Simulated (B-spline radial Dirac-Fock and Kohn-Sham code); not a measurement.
# Fr⁵⁹⁺: scattering cross sections and density moments

System: Fr⁵⁹⁺, configuration [Ar] 3d10.

Model: Dirac-Fock orbitals of the configuration average with a finite nucleus. Program: a radial atomic solver.

```
Sum of ⟨r⟩                          : 3.182 bohr
Sum of ⟨r²⟩                         : 0.5015 bohr²
Sum of ⟨1/r⟩                        : 578.89 per bohr
Langevin diamagnetic susceptibility : -0.397 × 10⁻⁶ cm³/mol
Lamb shielding (α²/3)Σ⟨1/r⟩         : 10280 ppm
```

Coherent scattering is the Thomson cross section weighted by f₀², without anomalous dispersion; incoherent scattering is Klein-Nishina weighted by S. The Lamb formula is the non-relativistic shielding expression. Electron correlation is left out. A dash stands where the photon energy is too low for the impulse approximation behind that column.

```
hν (keV)  coherent (b)  incoherent (b)  incoherent per electron (b)
       5         510.6               –                            –
  8.0478         493.8               –                            –
 17.4793         409.7               –                            –
      20         383.2               –                            –
      30         283.2               –                            –
     100         57.77           8.552                        0.305
     200         18.23           9.134                        0.326
    1000        0.9376           5.738                        0.205
```

Incoherent scattering overtakes coherent scattering between 200 and 1000 keV.

Values without a named source are computed, but for edge energies of neutral atoms, which are taken from tables.
